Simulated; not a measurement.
Complexes of V with 3 d electrons: PBE0-D4/def2-SVP single points on relaxed structures, gas phase. HOMO and LUMO are taken over both spins. Binding counts from free atoms in the multiplicity of their measured ground term, without zero-point energy. Names give formal oxidation states. A dash marks a value that wasn't run or was left out as unsound. The structures are stationary points that may keep the symmetry of their start.

```csv
species,atoms,state,geometry,HOMO (eV),LUMO (eV),gap (eV),binding per atom (eV),point group (within 0.1 Å)
VCl2(IH)2 (C6H8Cl2N4V),21,quartet,r2SCAN-D4/def2-SVP,-4.48,-0.63,3.86,4.61,C2v
[V(H2O)6]2+ (VO6H12²⁺),19,quartet,PBE-D4/def2-SVP,-13.30,-7.78,5.52,–,Ci
VBr2(PH3)2 (VP2H6Br2),11,quartet,r2SCAN-D4/def2-SVP,-5.70,-1.61,4.09,2.80,–
[V(H2S)(H2O)5]2+ (VSO5H12²⁺),19,quartet,r2SCAN-D4/def2-SVP,-13.55,-7.77,5.78,–,–
```

(1) Estimate the rows for V(en)(acac)2 (C12H22N2O4V) (quartet, PBE-D4/def2-SVP geometry); cis-V(MeOH)2(malonaldehydate)2 (C8H14O6V) (quartet, PBE-D4/def2-SVP geometry).

(1) 
```tsv
species	atoms	state	geometry	HOMO (eV)	LUMO (eV)	gap (eV)	binding per atom (eV)	point group (within 0.1 Å)
V(en)(acac)2 (C12H22N2O4V)	41	quartet	PBE-D4/def2-SVP	-3.49	-0.58	2.91	4.54	C2
cis-V(MeOH)2(malonaldehydate)2 (C8H14O6V)	29	quartet	PBE-D4/def2-SVP	-4.21	-1.13	3.09	4.54	–
```

The gap (eV) runs from 2.91 (V(en)(acac)2) to 5.78 ([V(H2S)(H2O)5]2+).

Time and hardware: 17 of the runs behind this (inputs of 11 to 41 atoms) took 3.2 s to 1.9 min of wall time each (median 19 s), on 2 to 8 threads of various AMD EPYC, Arm Neoverse and Intel Xeon processors, plus one NVIDIA H100 GPU for 5 of the runs. The hosts and some GPUs were shared, and the program was a development build.
